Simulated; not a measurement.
`CB(S)C[SiH3]` + `C#CO` → `C#COC[SiH3]` + `CBS`  (substitution at a C–B bond)

Isolated molecules relaxed with PBE0-D4/def2-TZVP; ΔE leaves out vibrations. CBS: MP2 limit from def2 TZ/QZ plus the TZ coupled-cluster correction, frozen cores. This one scheme is used for every species. Functionals use def2-TZVPP. Each species was taken in one conformer, which may not be the lowest.

```csv
level,ΔE (kJ/mol),difference from CCSD(T)/CBS
B2PLYP,108.1,-9.6
r2SCAN,114.5,-3.2
HF/def2-TZVPP,99.2,-18.5
MP2/def2-TZVPP,123.5,5.8
SCS-MP2/def2-TZVPP,113.8,-3.9
CCSD/def2-TZVPP,114.8,-2.9
CCSD(T)/def2-TZVPP,115.5,-2.2
HF/def2-QZVPP,98.8,-18.9
MP2/def2-QZVPP,124.6,6.9
HF/CBS(def2),98.8,-18.9
CCSD(T)/CBS,117.7,0
```

Largest T1 diagnostic among the species: 0.013.

From PBE to PBE0 (25 % exact exchange), in def2-TZVPP and without D4, ΔE moves by +5.6 kJ/mol. The D4 term adds +7.2 kJ/mol with B3LYP and +4.1 kJ/mol with PBE0; it sums over pairs of atoms, weighted by their polarisabilities, and B3LYP, whose exchange is more repulsive, gets the larger term. In def2-TZVPP, CCSD(T) changes the Hartree–Fock value by +16.3 kJ/mol (the triples alone add +0.7 kJ/mol) and MP2 changes it by +24.3 kJ/mol.

B3LYP here is the variant with VWN-RPA as its local correlation; programs differ in this.

CCSD(T)/CBS has its own doubt, a few kJ/mol and more with outer-core shells, so smaller differences from it don't rank the levels.

Wall times of runs on species here (5 to 14 atoms): PBE0-D4/def2-TZVPP single point (4 runs), 0.45 to 5.5 s each; CCSD(T)/def2-TZVPP single point (4 runs), 2.7 s to 15 min each. They ran on 2 to 4 threads of Arm Neoverse V1 or Arm Neoverse V2 (where recorded). Some hosts were shared with other jobs. The program was a development build.
